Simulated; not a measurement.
Isolated molecules relaxed with PBE0-D4/def2-TZVP; ΔE leaves out vibrations. CCSD(T)/CBS adds triple-zeta CCSD(T) − MP2 to the extrapolated MP2 energy (def2 sets, frozen cores). Double bonds are as drawn, so ΔE can hold a change between cis and trans. Functionals use def2-TZVPP. HSE06 is defined as in plane-wave codes. Elements past krypton have def2 core potentials. For Br, Cd outer-core shells are correlated without core-valence functions, which leaves a few kJ/mol of doubt a bond. Scalar relativity is left out up to krypton. One conformer a species, not always the lowest.

`[SiH3][O][Cd][Cl]` + `F/C=C/Br` → `[SiH3][O][Cd][Br]` + `F/C=C/Cl`  (formal exchange of groups at a Cd–Cl bond)

```
             level  ΔE (kcal/mol)  difference from CCSD(T)/CBS
         r2SCAN-D4           -4.4                         -0.1
        r2SCANh-D4           -4.7                         -0.4
      CAM-B3LYP-D4           -4.5                         -0.2
            B2PLYP           -4.2                          0.1
               PBE           -4.5                         -0.2
            r2SCAN           -4.5                         -0.2
           r2SCANh           -4.7                         -0.4
             HSE06           -5.0                         -0.7
             BHLYP           -5.1                         -0.8
         CAM-B3LYP           -4.6                         -0.3
           LC-ωPBE           -4.6                         -0.3
       HF/def2-SVP           -5.2                         -0.9
    MP2/def2-QZVPP           -3.7                          0.6
SCS-MP2/def2-QZVPP           -3.6                          0.7
     MP2/CBS(def2)           -4.1                          0.2
    CCSD/CBS(def2)           -4.5                         -0.2
       CCSD(T)/CBS           -4.3                            0
```

Largest T1 diagnostic among the species: 0.014.

Leaving LDA and LC-ωPBE aside and taking each functional with its dispersion term where it has one, the values, not all of them listed here, spread over 1.5 kcal/mol, from BHLYP-D4 to B97M-V. From BLYP to BHLYP (50 % exact exchange), in def2-TZVPP and without D4, ΔE moves by −1.0 kcal/mol.

CCSD(T)/CBS has its own doubt, a few kJ/mol and more with outer-core shells, so smaller differences from it don't rank the levels.

Wall times of runs on species here (6 to 7 atoms): LC-wPBE/def2-TZVPP single point (3 runs), 2.1 to 2.6 s each; PBE0-D4/def2-TZVPP single point (4 runs), 1.7 to 3.6 s each; CCSD(T)/def2-SVP single point (4 runs), 1.5 to 14 s each; r2SCAN-D4/def2-TZVPP single point (4 runs), 3 to 5.5 s each; PBE0-D4/def2-TZVP relaxation (4 runs), 13 to 90 s each; CCSD(T)/def2-TZVPP single point (4 runs), 25 s to 4.7 min each. They ran on 2 to 4 threads of Arm Neoverse V1 (where recorded). Some hosts were shared with other jobs. The program was a development build.
